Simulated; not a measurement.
Reaction (ligand exchange at the Si–C bond): `N[SiH2]CS[SiH3]` + `O[SiH3]` → `N[SiH2]O[SiH3]` + `CS[SiH3]`

Program: an electronic-structure code. Geometries: PBE0-D4/def2-TZVP. ΔE: electronic, gas phase. CBS: MP2 limit from def2 TZ/QZ plus the TZ coupled-cluster correction, frozen cores. DFT in def2-TZVPP. Each species was taken in one conformer, which may not be the lowest.

**Question.** Is it downhill or uphill in electronic energy at CCSD(T)/CBS, and by how much? (Estimate.)

**Answer.** The calculation gave: Downhill: ΔE = -1.30 eV.

**Question.** What do these levels give: ωB97X-V, B2PLYP, PBE, HF/def2-TZVPP, CCSD/def2-TZVPP, CCSD(T)/def2-TZVPP? (Estimate.)

**Answer.** Computed: ωB97X-V -1.31, B2PLYP -1.37, PBE -1.21, HF/def2-TZVPP -1.57, CCSD/def2-TZVPP -1.35, CCSD(T)/def2-TZVPP -1.30 eV.

Largest T1 diagnostic among the species: 0.011.

The D4 term adds +0.06 eV with B3LYP and +0.03 eV with PBE0; it sums over pairs of atoms, weighted by their polarisabilities, and B3LYP, whose exchange is more repulsive, gets the larger term. In def2-TZVPP, CCSD(T) changes the Hartree–Fock value by +0.27 eV (the triples alone add +0.04 eV) and MP2 changes it by +0.28 eV. From PBE to PBE0 (25 % exact exchange), in def2-TZVPP and without D4, ΔE moves by −0.05 eV.

B3LYP here is the variant with VWN-RPA as its local correlation; programs differ in this.

Wall times of runs on species here (6 to 14 atoms): PBE0-D4/def2-TZVPP single point (4 runs), 1 to 2 s each on 2 to 4 threads, plus one NVIDIA H100 GPU for one of the runs; PBE0-D4/def2-TZVP vibrational analysis (3 runs), 22 to 83 s each on 2 to 4 threads. They ran on AMD EPYC 7R13 or Arm Neoverse V2 (where recorded). Some hosts and some GPUs were shared with other jobs. The program was a development build.
